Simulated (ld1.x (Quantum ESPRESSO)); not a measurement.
Scattering properties, TM potential for actinium

| Quantity | Value |
| --- | --- |
| Element | Ac (Z = 89) |
| Generator | ld1.x (Quantum ESPRESSO) 7.5 |
| Type | norm-conserving Troullier–Martins (Kleinman–Bylander form) |
| Functional | LDA (PZ) |
| Relativity | fully relativistic |
| Frozen core | [Rn] |
| Valence charge | 3 |
| Reference configuration | 6d2 7s1 7p0 |
| Partial waves | 7s (bound): rc 2.85 bohr; 7p (bound, empty): rc 4.05 bohr; 6d (bound): rc 3.85 bohr; 5f channel at -0.15 Ry: rc 3.55 bohr |
| Local potential | all-electron potential smoothed inside 3.25 bohr (lloc = -1) |
| Core correction | Bessel-smoothed model core, default radius (core density twice the valence density) |

Open shells are filled in proportion to 2j + 1 (rel_dist='average').

The phase is arctan(r·u′/u) with u = r·R(r), unwrapped; energies in Ry, scanned from -2 to 5 Ry. A pole is an energy at which the radial function vanishes at the test radius. The pseudo phase is shifted by a multiple of π to meet the all-electron one at the reference energy, and phase errors are pseudo minus all-electron; the curves can meet again beyond the range given. Levels narrower than the energy grid can be missing from the lists of poles. Where the grid stepped over a known ghost or core level, its pole and its step of π were put in at the level’s energy.

Problem. For each channel, where are the poles, and over which energies does the pseudopotential scatter like the atom?

Solution.

| channel | radius (bohr) | reference energy (Ry) | poles, all-electron | poles, pseudo | unbroken range about the reference energy with phases within 0.05 rad | phase error 1 Ry above the reference energy (rad) |
| --- | --- | --- | --- | --- | --- | --- |
| s | 4.39 | -0.28 | 0.40, 3.74 | -0.84, 0.45, 3.56 | -0.7 to 1.2 | +0.019 |
| p1/2 | 4.39 | -0.11 | -1.79, 0.96, 4.46 | 0.17, 1.15, 4.04 | -1.7 to 0.0 | -3.095 |
| p3/2 | 4.39 | -0.08 | -1.28, 1.31 | -0.12, 1.52, 4.00 | -0.1 to 0.0 | +0.059 |
| d3/2 | 4.39 | -0.16 | 0.10, 2.55 | 0.10, 2.36 | below 0.9 | -0.037 |
| d5/2 | 4.39 | -0.14 | 0.16, 2.65 | 0.16, 2.80 | below 1.0 | +0.025 |
| f5/2 | 4.39 | -0.15 | 0.09, 1.81, 4.77 | 0.10, 2.19 | below 0.0 | +0.566 |
| f7/2 | 4.39 | -0.15 | 0.12, 1.84, 4.81 | 0.14, 2.23 | below 0.0 | +0.588 |

Note: ghost states, extra bound levels that the all-electron valence spectrum of the same l lacks: s at -11.6 eV, p3/2 at -1.63 eV. A true bound ghost makes a file unfit for plane-wave use.

Phases in the s channel:

```json
{"E (Ry)": "-2.00", "all-electron": "1.385", "pseudo": "4.524"}
{"E (Ry)": "-1.52", "all-electron": "1.344", "pseudo": "4.480"}
{"E (Ry)": "-1.04", "all-electron": "1.255", "pseudo": "4.371"}
{"E (Ry)": "-0.56", "all-electron": "0.867", "pseudo": "0.893"}
{"E (Ry)": "-0.08", "all-electron": "-1.248", "pseudo": "-1.242"}
{"E (Ry)": "0.40", "all-electron": "-1.570", "pseudo": "-1.558"}
{"E (Ry)": "0.88", "all-electron": "-1.694", "pseudo": "-1.670"}
{"E (Ry)": "1.36", "all-electron": "-1.866", "pseudo": "-1.795"}
{"E (Ry)": "1.84", "all-electron": "-2.889", "pseudo": "-2.231"}
{"E (Ry)": "2.32", "all-electron": "-4.402", "pseudo": "-4.226"}
{"E (Ry)": "2.80", "all-electron": "-4.595", "pseudo": "-4.568"}
{"E (Ry)": "3.28", "all-electron": "-4.668", "pseudo": "-4.670"}
{"E (Ry)": "3.76", "all-electron": "-4.714", "pseudo": "-4.742"}
{"E (Ry)": "4.24", "all-electron": "-4.753", "pseudo": "-4.875"}
{"E (Ry)": "4.72", "all-electron": "-4.799", "pseudo": "-7.386"}
```

Cost: the run behind this took 3.1 s (wall time) on one thread (processor not recorded).
